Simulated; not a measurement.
`[F][Zn][CH2][SeH]` and `[CH3][Zn][F]` differ in one atom or group.

PBE0-D4/def2-TZVP geometries, multiplicity 1. Each molecule was computed in one conformer, which needn't be the lowest.

Scalar relativity is left out up to krypton. Spin–orbit coupling is left out; it splits and shifts lone-pair levels of the heavy atoms by tenths of an eV.

```csv
property,`[F][Zn][CH2][SeH]`
zero-point energy (PBE0-D4/def2-TZVP) / kJ/mol,96.1
HOMO–LUMO gap (B3LYP/def2-TZVPP) / eV,5.24
HOMO–LUMO gap (PBE/def2-TZVPP) / eV,3.76
HOMO energy (PBE/def2-TZVPP) / eV,-5.61
LUMO energy (PBE/def2-TZVPP) / eV,-1.85
HOMO energy (B3LYP/def2-TZVPP) / eV,-6.55
```

(1) What does the change do to each property? (Best estimate.)

Results:

(1) The program gave:
```csv
property,`[CH3][Zn][F]`,shift
zero-point energy (PBE0-D4/def2-TZVP) / kJ/mol,98.4,2.3
HOMO–LUMO gap (B3LYP/def2-TZVPP) / eV,7.75,2.51
HOMO–LUMO gap (PBE/def2-TZVPP) / eV,6.27,2.51
HOMO energy (PBE/def2-TZVPP) / eV,-7.63,-2.02
LUMO energy (PBE/def2-TZVPP) / eV,-1.35,0.50
HOMO energy (B3LYP/def2-TZVPP) / eV,-8.61,-2.06
```

With PBE0 the HOMO falls by 2.01 eV and the LUMO rises by 0.48 eV, so the gap widens by about 2.49 eV. PBE moves the HOMO by -2.02 eV and ωB97M-V by -2.07 eV. The zero-point energy changes by 2.3 kJ/mol with -3 modes.

B3LYP here is the variant with VWN-RPA as its local correlation; programs differ in this.

Positive LUMOs are unbound, so they and the gaps depend on the basis.

Wall-clock times of runs on species here (6 to 7 atoms): PBE0-D4/def2-TZVPP single point (2 runs), 0.75 to 3.1 s each; B97M-V/def2-TZVPP single point (2 runs), 2 to 6 s each; wB97M-V/def2-TZVPP single point (2 runs), 2.8 to 11 s each; PBE0-D4/def2-TZVP relaxation (2 runs), 5.5 to 33 s each; PBE0-D4/def2-TZVP vibrational analysis (2 runs), 15 s to 2.5 min each. They ran on 4 threads of Intel Xeon 6975P-C (where recorded). Some hosts were shared, and the program was a development build.
